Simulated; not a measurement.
These are the eigenvalues of the occupied orbitals of an atom or ion with whole-number occupations (Ry). Method: scalar-relativistic Kohn-Sham, exchange-only LDA, spin-polarised, spherical densities, point nucleus; computed with a radial shooting solver on a logarithmic mesh with Libxc functionals.

1s down: -8531.524
1s up: -8531.524
2s up: -1598.502
2s down: -1598.502
2p up: -1328.290
2p down: -1328.290
3s up: -406.6011
3s down: -406.5932
3p up: -331.6446
3p down: -331.6364
3d up: -266.7490
3d down: -266.7425
4s up: -106.5510
4s down: -106.5450
4p up: -82.07370
4p down: -82.06811
4d up: -57.50727
4d down: -57.50112
4f up: -31.45567
4f down: -31.44695
5s up: -26.83101
5s down: -26.80052
5p up: -19.22734
5p down: -19.18785
5d up: -11.23398
5d down: -11.18514
6s up: -7.19777
6s down: -7.14646
6p up: -5.18804
6p down: -5.14700
5f up: -3.96884

Which element is it, and in what charge state? The configuration may be excited. Open shells, if any, are filled with parallel spins first.

Answer. Z = 92, uranium, charge +5: U5+ in [Rn] 5f1. The list shows which subshells hold electrons but not how many an open one holds; the 1s level, -4265.8 hartree, gives Z - s = 92.4 by -(Z - s)^2/2, which with screening and relativity narrows Z to a few neighbours, and the depths of the outer levels then fix element, charge and occupations together.

Run time: the calculation behind this took 0.55 s (wall time) on one thread (processor not recorded).
